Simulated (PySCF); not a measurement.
Two species compared at the same levels of theory.

First species: C6H8O.
SMILES with atom numbers: `[CH2:1]=[CH:2][O:3][C:4](=[CH2:5])[CH:6]=[CH2:7]` (hydrogens: H8, H9 on C1; H10 on C2; H11, H12 on C5; H13 on C6; H14, H15 on C7)

Second species: Cu(AsMe3)(CN), C₄H₉AsCuN (singlet state).
SMILES: `C[As](C)(C)->[Cu][C]#N`

Levels: CAM-B3LYP/def2-SVPD for dipole moment, HOMO energy, LUMO energy, HOMO–LUMO gap, static isotropic polarisability and electronic spatial extent ⟨r²⟩ about the centre of nuclear charge; TDDFT CAM-B3LYP/def2-SVPD for lowest singlet excitation; PBE0-D3(BJ)/def2-SVP for rotational constant A and rotational constant C. Geometries: PBE0-D3(BJ)/def2-SVP. Each species is one conformer at its optimised geometry, gas phase, non-relativistic unless stated; the electronic structure was computed with PySCF and density fitting.

Dipoles, sizes and rotational constants follow the conformer. The torsions of the flexible species, by atom-mapped SMILES:
- `[CH2:1]=[CH:2][O:3][C:4](=[CH2:5])[CH:6]=[CH2:7]`: C1–C2–O3–C4 -149°, C2–O3–C4–C5 21°, O3–C4–C6–C7 2°

| property | column X | column Y |
| --- | --- | --- |
| dipole moment | 0.70 D | 11.84 D |
| HOMO energy | -7.85 eV | -8.79 eV |
| LUMO energy | 0.13 eV | -0.04 eV |
| HOMO–LUMO gap | 7.98 eV | 8.75 eV |
| lowest singlet excitation | 5.50 eV | 5.30 eV |
| static isotropic polarisability | 83.8 au | 103.8 au |
| electronic spatial extent ⟨r²⟩ about the centre of nuclear charge | 893 bohr² | 1864 bohr² |
| rotational constant A | 4.999 GHz | 3.290 GHz |
| rotational constant C | 1.348 GHz | 0.626 GHz |

Question: Which column belongs to which species?

Answer: Column X is the first species and column Y the second. The first has 15 atoms and 52 electrons, the second 16 and 102.

Question: How does each property change from the first species to the second?

Answer: dipole moment +11.14 D; HOMO energy -0.94 eV; LUMO energy -0.17 eV; HOMO–LUMO gap +0.77 eV; lowest singlet excitation -0.20 eV; static isotropic polarisability +20.0 au; electronic spatial extent ⟨r²⟩ about the centre of nuclear charge +971 bohr²; rotational constant A -1.709 GHz; rotational constant C -0.722 GHz.

On the first: No computed singlet falls in the visible range (750 to 380 nm, 1.65 to 3.26 eV); S1 lies 2.24 eV above its blue end. The polarisability is 12.41 Å³ as a volume (1 au = 0.148185 Å³), or 1.61 au for each of the 52 electrons.

On the second: The 15 singlets span 5.30 to 6.72 eV, and their oscillator strengths add up to 0.46. The polarisability is 15.39 Å³ as a volume (1 au = 0.148185 Å³), or 1.02 au for each of the 102 electrons. Relativistic effects, spin–orbit coupling among them, are left out although an element past zinc is present.

Wall time of the runs with 15 to 16 atoms in the input: TDDFT CAM-B3LYP/def2-SVPD (2 runs), 36 s to 2 min each; PBE0-D3(BJ)/def2-SVP geometry optimisation (2 runs), 70 s to 2.3 min each. They ran on one thread of Arm Neoverse V2 or Intel Xeon Platinum 8488C. This isn't a like-for-like benchmark. The hosts were shared with other jobs.
